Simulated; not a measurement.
System: sum formula NH$_{4}$F, net charge 0, singlet state. SMILES: F.N
Coordinates optimised at B3LYP-D3(BJ)/def2-TZVP:
```
N
H 1 1.0140
H 1 1.0140 2 107.87
H 1 1.0140 2 107.87 3 -116.29
H 1 1.6757 2 111.02 3 121.86
F 5 0.9622 2 155.10 1 -180.00
```

Parts of the frozen-core correlation energy in STO-3G (hartree). Frozen orbitals: 2; correlated occupied orbitals by spin: 8 and 8; virtual: 4 and 4. Spin-orbit coupling is left out. No relativistic terms.

| term | value |
|---|---|
| reference (HF) | -154.03917 |
| MP2 opposite-spin | -0.06297 |
| MP2 same-spin | -0.00440 |
| CCSD correlation | -0.09163 |
| (T) | -0.00030 |
| FCI minus CCSD(T) | -0.00013 |
| T1 diagnostic | 0.004 |
| largest doubles amplitude | 0.072 |
